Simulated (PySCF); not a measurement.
Choosing a molecule for a target property.

Species are written as SMILES; each is one conformer at its optimised geometry, gas phase, non-relativistic unless stated; the electronic structure was computed with PySCF and density fitting.

The conformers computed, where there is a choice (atom-mapped SMILES and torsion angles):
- `[CH2:1]=[CH:2]/[P:3]=[P:4]/[c:5]1[cH:6][cH:7][n:8][cH:9][cH:10]1`: C1–C2–P3–P4 177°, P3–P4–C5–C6 33°
- `[CH3:1][C:2]1=[C:3]([F:4])[P@@H+:5]1[CH2:6][CH2:7][C:8]#[N:9]`: C3–P5–C6–C7 -141°, P5–C6–C7–C8 48°
- `[CH3:1][CH2:2][Si:3]([CH3:4])([O:5][CH3:6])[O:7][CH3:8]`: C1–C2–Si3–C4 -178°, C2–Si3–O5–C6 -171°, C2–Si3–O7–C8 -63°
- `[CH3:1][O:2][c:3]1[n:4][cH:5][cH:6][p:7][c:8]1[SiH3:9]`: C1–O2–C3–N4 0°
- `[CH2:1]=[CH:2][c:3]1[cH:4][cH:5][cH:6][c:7]([F:8])[cH:9]1`: C1–C2–C3–C4 180°

(1) Wanted: HOMO energy above -7.1 eV (PBE0/pcSseg-1) and smallest rotational constant above 0.8 GHz (GFN2-xTB), at GFN2-xTB geometries. Which candidate meets both?
A. `COc1nccpc1[SiH3]`
B. `CC1[P@@H+](CCC#N)C=1F`
C. `C=C/P=P/C1=CC=NC=C1`
D. `C=Cc1cccc(F)c1`
E. `CC[Si](C)(OC)OC`

## Answers

(1) D. Computed values:
```csv
species,HOMO energy,smallest rotational constant
CC1[P@@H+](CCC#N)C=1F,-13.24 eV,0.738 GHz
CC[Si](C)(OC)OC,-7.44 eV,1.144 GHz
COc1nccpc1[SiH3],-7.28 eV,0.681 GHz
C=C/P=P/C1=CC=NC=C1,-6.95 eV,0.419 GHz
C=Cc1cccc(F)c1,-6.85 eV,0.887 GHz
```

Timing: 5 timed runs behind this (PBE0/pcSseg-1 NMR shielding; inputs of 16 to 22 atoms) took 29 to 68 s of wall time each (median 38 s), on one thread of Arm Neoverse V1 or Intel Xeon 6975P-C (where recorded). Some hosts were shared with other jobs, which can slow a run.
